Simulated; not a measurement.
Reactions of C2H8SSi2, SMILES `C[SiH]([SiH3])C=S`.

Isolated molecules relaxed with PBE0-D4/def2-TZVP; ΔE leaves out vibrations. CBS: MP2 limit from def2 TZ/QZ plus the TZ coupled-cluster correction, frozen cores. This one scheme is used for every species, atoms too. Functionals use def2-TZVPP. No spin–orbit coupling; open shells (•) take unrestricted orbitals. Spin–orbit coupling would lower the free atoms: a little for C, S, Si. For As, Se outer-core shells are correlated without core-valence functions, so the limit isn't a true one: a few kJ/mol of doubt a bond, and 10 to 20 or more in all where bonds break to atoms. Scalar relativity is left out up to krypton. Each species was taken in one conformer, which may not be the lowest.

```
                                                       reaction  CCSD/CBS(def2) (eV)  PBE-D4 (eV)  ωB97X-V (eV)  PBE0-D4 (eV)  CCSD(T)/CBS(def2) (eV)
                       `C[SiH]([SiH3])C=S` → `[SiH3][SiH2]CC=S`                 0.20         0.15          0.15          0.14                    0.19
                      `C[SiH]([SiH3])C=S` → `SC1[SiH2]C[SiH2]1`                -0.60        -0.49         -0.67         -0.66                   -0.56
                       `C[SiH]([SiH3])C=S` → `C=C[SiH2][SiH2]S`                -0.71        -0.62         -0.70         -0.69                   -0.67
                 `C[SiH]([SiH3])C=S` → 2 C• + 8 H• + S• + 2 Si•                44.99        46.05         45.86         45.57                   45.65
      `C[SiH]([SiH3])C=S` + `C=N` → `C=N[SiH](C)[SiH3]` + `C=S`                -0.30        -0.21         -0.30         -0.24                   -0.28
`C[SiH]([SiH3])C=S` + `[AsH3]` → `C[SiH]([SiH3])[AsH2]` + `C=S`                -0.32        -0.30         -0.29         -0.33                   -0.32
       `C[SiH]([SiH3])C=S` + CH₃OH → `CO[SiH](C)[SiH3]` + `C=S`                -0.87        -0.68         -0.87         -0.74                   -0.84
     `C[SiH]([SiH3])C=S` + H₂Se → `C[SiH]([SiH3])[SeH]` + `C=S`                -0.66        -0.57         -0.61         -0.62                   -0.64
                       `C[SiH]([SiH3])C=S` → `S[SiH]1C[SiH2]C1`                -1.88        -1.77         -1.94         -1.96                   -1.84
                   `C[SiH]([SiH3])C=S` → `[SiH3]C=S` + `C[SiH]`                 2.47         2.69          2.64          2.75                    2.54
```

Largest T1 diagnostic: 0.016, for `C=S`.

Wall-clock times of runs on species here (3 to 15 atoms): PBE-D4/def2-TZVPP single point (16 runs), 0.35 to 5.5 s each on 2 to 4 threads, plus one NVIDIA H100 GPU for one of the runs; wB97X-V/def2-TZVPP single point (16 runs), 0.8 to 18 s each on 2 to 4 threads, plus one NVIDIA H100 GPU for one of the runs; PBE0-D4/def2-TZVP vibrational analysis (8 runs), 4.5 s to 3.8 min each on 2 to 4 threads; CCSD(T)/def2-TZVPP single point (16 runs), 0.95 s to 22 min each on 2 to 4 threads, plus one NVIDIA H100 GPU for one of the runs. They ran on various AMD EPYC and Arm Neoverse processors (where recorded). Some hosts and some GPUs were shared, and the program was a development build.
